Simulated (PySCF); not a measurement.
Identify the unknown among the candidates.

All candidates are C5H10N2Si.

| technique | computed result |
| --- | --- |
| Dipole | 2.03 D [PBE0/def2-SVPD] |
| UV, strongest line | among the 8 lowest singlet transitions: S3 at 5.73 eV (216 nm, f = 0.111) [TDDFT PBE0/def2-SVPD] |
| NMR, other nuclei | isotropic shieldings of nuclei other than C and H, by class: -121 (1 N), 141 (1 N), 408 (1 Si) ppm [GIAO PBE0/pcSseg-1] |
| Rotational structure | rotational constants A, B, C: 5.266, 0.881, 0.806 GHz [GFN2-xTB] |
| 1H NMR | chemical shifts (computed TMS as zero) by class: 6.09 (1 H), 5.85 (1 H), 5.36 (1 H), 5.28 (1 H), 4.84 (3 H), 3.85 (1 H), 3.77 (1 H), 3.34 (1 H) ppm [GIAO PBE0/pcSseg-1] |
| Polarisability | 101.7 au [PBE0/def2-SVPD] |
| 13C NMR | chemical shifts (computed TMS as zero) by class: 147.6 (1 C), 141.2 (1 C), 121.2 (1 C), 56.8 (1 C), 56.6 (1 C) ppm [GIAO PBE0/pcSseg-1] |
| Triplet | lowest triplet excitation (Tamm–Dancoff): 3.44 eV [TDA PBE0/def2-SVPD] |

Electronic properties: PySCF, gas phase, density fitting. Levels stand in brackets. Geometry: GFN2-xTB, one conformer, isolated molecule. GFN2-xTB frequencies show an imaginary mode (81i cm⁻¹), so this geometry is no minimum at that level. NMR classes are plain means over equivalent atoms (diastereotopic ones count apart unless rotation or inversion swaps them), as if these changed places fast.

Question: Which candidate is it?
A. `C=C[C@@H]1C=NN([SiH3])C1`
B. `NCc1ccn([SiH3])c1`
C. `CCc1nccn1[SiH3]`

Answer: A. It is `C=C[C@@H]1C=NN([SiH3])C1`. Numbering: `[CH2:1]=[CH:2][C@@H:3]1[CH:4]=[N:5][N:6]([SiH3:7])[CH2:8]1`. Its formula, C5H10N2Si, gives 3 degrees of unsaturation: 1 ring and 2 π bonds in the structure found. 5 carbons fall into 5 classes; from least to most shielded: alkene CH carbon [C2] (147.6 ppm), C=N carbon [C4] (141.2 ppm), terminal =CH2 carbon [C1] (121.2 ppm), allylic carbon [C3] (56.8 ppm), ring sp3 carbon bound to nitrogen [C8] (56.6 ppm). Hydrogen classes from least to most shielded: 1 H on a C=N carbon, C4 (6.09 ppm), 1 H on an alkene CH carbon, C2 (5.85 ppm), 1 H on a terminal =CH2 carbon, C1 (5.36 ppm), 1 H on a terminal =CH2 carbon, C1 (5.28 ppm), 3 H on an SiH3 silicon, Si7 (4.84 ppm), 1 H on an sp3 carbon bound to nitrogen, C8 (3.85 ppm), 1 H on an allylic carbon, C3 (3.77 ppm), 1 H on an sp3 carbon bound to nitrogen, C8 (3.34 ppm). The other shieldings belong to: -121 ppm, C=N nitrogen [N5]; 141 ppm, silicon-bound nitrogen [N6]; 408 ppm, SiH3 silicon [Si7]. The optimised geometry has point group C1 and is an asymmetric top.

The others, at the same levels:
- `NCc1ccn([SiH3])c1` fails: its computed 13C shifts are 139.4 (1 C), 128.5 (1 C), 125.6 (1 C), 119.1 (1 C), 44.9 (1 C) ppm, 1H shifts are 6.70 (1 H), 6.58 (1 H), 6.45 (1 H), 5.07 (3 H), 3.77 (2 H), 0.66 (2 H) ppm and rotational constant A is 4.698 GHz (against 5.266 GHz).
- `CCc1nccn1[SiH3]` fails: its computed 13C shifts are 157.9 (1 C), 136.4 (1 C), 126.4 (1 C), 26.9 (1 C), 18.2 (1 C) ppm, 1H shifts are 7.20 (1 H), 6.81 (1 H), 5.12 (3 H), 2.97 (2 H), 1.25 (3 H) ppm and rotational constant A is 1.982 GHz (against 5.266 GHz).

Each candidate is one conformer, not necessarily the lowest. The conformers computed, where there is a choice (atom-mapped SMILES and torsion angles):
- `[NH2:1][CH2:2][c:3]1[cH:4][cH:5][n:6]([SiH3:7])[cH:8]1`: N1–C2–C3–C4 -84°, H–N1–C2–C3 -59°, H–N1–C2–C3 58°
- `[CH3:1][CH2:2][c:3]1[n:4][cH:5][cH:6][n:7]1[SiH3:8]`: C1–C2–C3–N4 -105°

The conformers of `C=C[C@@H]1C=NN([SiH3])C1` aren't listed.

Run times: 5 timed runs behind this (inputs of 18 atoms) needed 28 s to 2.1 min of wall time each (median 47 s), on one thread of various Arm Neoverse and Intel Xeon processors (where recorded). Of these: PBE0/pcSseg-1 NMR shielding (3 runs), 28 s to 1.7 min each; TDDFT PBE0/def2-SVPD, 47 s. Each time covers all that its run computed. Some hosts were shared, so the times are rough.
